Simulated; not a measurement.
Ideal-gas functions of AlBrFH₂N, SMILES `[NH2][Al]([F])[Br]` at 800 K and 1 bar, from a frequency run at PBE0-D4/def2-TZVP.

Molar mass 141.91 g/mol, point group Cs (symmetry number 1), electronic degeneracy 1, moments of inertia 78.595, 271.823, 350.418 u Å². Harmonic wavenumbers (cm⁻¹, unscaled): 151, 192, 241, 370, 385, 392, 675, 808, 927, 1561, 3619, 3712.

Use S(trans) = R[1.5 ln M + 2.5 ln T − 1.1517]; rotational temperatures θ = 24.2544 K / I; S(rot) = R[ln(√π/σ · √(T³/θAθBθC)) + 1.5]; for each mode x = 1.438777 ν̃/T, S = R[x/(eˣ − 1) − ln(1 − e⁻ˣ)] and H = RT x/(eˣ − 1); 1 cm⁻¹ = 0.0119627 kJ/mol; R = 8.31446 J/(mol·K).

Q: By hand: the entropy, in J/(mol·K).

A: Translation 191.2. Rotation: θ = 0.3086, 0.0892, 0.0692 K, giving 126.6. Vibration, mode by mode: 19.18, 17.20, 15.33, 11.85, 11.53, 11.39, 7.19, 5.90, 4.97, 2.02, 0.09, 0.08, in all 106.7. Electronic 0.0. Sum 424.5 J/(mol·K).

Q: By hand: H − E and G − E in kJ/mol, counted from the electronic energy.

A: Zero-point energy ½ × 13033 × 0.0119627 = 78.0; thermal vibration 40.8; translation, rotation and pV give 4 RT = 26.6. H − E = 145.4 kJ/mol, and G − E = 145.4 − 800 × 424.5/1000 = -194.2 kJ/mol.

Vibration gives 25 % of the entropy. The sum counts one conformer and one mirror image; others add a mixing term.

Wall times of runs on this molecule (6 atoms): PBE0-D4/def2-TZVP relaxation, 19 s; PBE0-D4/def2-TZVP vibrational analysis, 84 s. They ran on 2 threads (processor not recorded). The program was a development build.
